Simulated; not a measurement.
Consider the cleavage of the Si–Ga bond: `[BH2][GaH][SiH2]C` + `BN[SiH](C)C` → `BN([SiH2]C)[SiH](C)C` + `[BH2][GaH2]`.

Program: an electronic-structure code. Geometries: PBE0-D4/def2-TZVP. ΔE: electronic, gas phase. CCSD(T)/CBS adds triple-zeta CCSD(T) − MP2 to the extrapolated MP2 energy (def2 sets, frozen cores). Functionals use def2-TZVPP. B3LYP here is the variant with VWN-RPA as its local correlation; programs differ in this. For Ga outer-core shells are correlated without core-valence functions, which leaves a few kJ/mol of doubt a bond. Scalar relativity is left out up to krypton. Each species was taken in one conformer, which may not be the lowest.

`[BH2][GaH][SiH2]C`:

Cartesian coordinates in Å:
```
B 2.677 1.587 -0.221
Ga 1.015 0.530 -0.822
Si -0.778 -0.083 0.690
C -1.901 -1.445 0.043
H 2.700 2.785 -0.203
H 3.670 1.039 0.169
H 0.827 0.092 -2.330
H -0.230 -0.480 2.021
H -1.587 1.153 0.931
H -2.713 -1.649 0.745
H -2.339 -1.159 -0.916
H -1.341 -2.371 -0.108
```

`BN[SiH](C)C`:

Z-matrix (Å, degrees):
```
Si
N 1 1.756
C 1 1.860 2 109.9
C 1 1.867 2 109.5 3 123.1
H 1 1.492 2 107.4 3 -119.6
B 2 1.396 1 129.0 3 -5.2
H 2 1.012 1 115.2 3 175.1
H 3 1.092 1 111.4 2 62.6
H 3 1.093 1 109.4 2 -177.9
H 3 1.092 1 111.5 2 -58.2
H 4 1.093 1 110.8 2 176.3
H 4 1.093 1 111.3 2 56.6
H 4 1.093 1 110.8 2 -63.6
H 6 1.198 2 119.6 1 0.5
H 6 1.199 2 119.7 1 -179.5
```

`BN([SiH2]C)[SiH](C)C`:

```xyz
21

B    -0.340    2.286   -0.020
N    -0.288    0.884    0.083
Si    0.151    0.221    1.649
C     1.975    0.398    1.974
Si   -0.609   -0.163   -1.297
C    -2.203   -1.097   -1.039
C     0.819   -1.345   -1.526
H    -0.112    2.957    0.953
H    -0.606    2.814   -1.063
H    -0.639    0.898    2.709
H    -0.220   -1.223    1.639
H     2.264    1.452    1.966
H     2.238   -0.021    2.949
H     2.558   -0.122    1.210
H    -0.726    0.723   -2.484
H    -2.148   -1.738   -0.155
H    -3.040   -0.407   -0.908
H    -2.420   -1.732   -1.902
H     1.755   -0.804   -1.684
H     0.648   -1.983   -2.397
H     0.942   -1.998   -0.657
```

`[BH2][GaH2]`:

Cartesian coordinates in Å:
```
B -0.973 -0.262 -0.441
Ga 0.853 0.231 0.387
H -1.646 -1.156 -0.012
H -1.428 0.327 -1.381
H 0.994 1.284 1.551
H 2.200 -0.423 -0.105
```

(1) Is it downhill or uphill in electronic energy at CCSD(T)/CBS, and by how much? (An estimate is asked.)

(2) What do these levels give: LDA (SPW92), revPBE-D4, BLYP-D4, B3LYP-D4, ωB97X-V, BHLYP, MP2/def2-SVP, CCSD(T)/def2-SVP, HF/def2-TZVPP, CCSD/def2-TZVPP, SCS-MP2/def2-QZVPP, MP2/CBS(def2)? (Estimate.)

Largest T1 diagnostic among the species: 0.014.

## Answers

(1) Computed: Downhill: ΔE = -31.5 kJ/mol.

(2) Computed: LDA (SPW92) -16.6, revPBE-D4 -19.7, BLYP-D4 -25.7, B3LYP-D4 -30.0, ωB97X-V -33.3, BHLYP -27.6, MP2/def2-SVP -35.3, CCSD(T)/def2-SVP -29.2, HF/def2-TZVPP -37.4, CCSD/def2-TZVPP -32.2, SCS-MP2/def2-QZVPP -39.6, MP2/CBS(def2) -38.4 kJ/mol.

From PBE to PBE0 (25 % exact exchange), in def2-TZVPP and without D4, ΔE moves by −8.4 kJ/mol. The D4 term adds −13.9 kJ/mol with B3LYP and −8.2 kJ/mol with PBE0; it sums over pairs of atoms, weighted by their polarisabilities, and B3LYP, whose exchange is more repulsive, gets the larger term. Leaving LDA and LC-ωPBE aside and taking each functional with its dispersion term where it has one, the values, not all of them listed here, spread over 24.8 kJ/mol, from BHLYP-D4 to PBE-D4. LDA lies −12.6 kJ/mol from PBE without D4.

Wall-clock times of runs on species here (6 to 21 atoms): revPBE-D4/def2-TZVPP single point (4 runs), 1.1 to 7.5 s each on 2 to 4 threads, plus one NVIDIA H100 GPU for one of the runs; PBE-D4/def2-TZVPP single point (4 runs), 1.4 to 9.5 s each on 2 to 4 threads, plus one NVIDIA H100 GPU for one of the runs; BHLYP-D4/def2-TZVPP single point (4 runs), 1.4 to 11 s each on 2 to 4 threads, plus one NVIDIA H100 GPU for one of the runs; CCSD(T)/def2-SVP single point (4 runs), 1.1 to 8 s each on 2 to 4 threads, plus one NVIDIA H100 GPU for one of the runs; PBE0-D4/def2-TZVP relaxation (4 runs), 8 to 52 s each on 2 to 4 threads, plus one NVIDIA H100 GPU for one of the runs; PBE0-D4/def2-TZVP vibrational analysis (3 runs), 33 s to 3.4 min each on 2 to 4 threads. They ran on various AMD EPYC, Arm Neoverse and Intel Xeon processors. The hosts and some GPUs were shared, so the times are rough. The program was a development build.
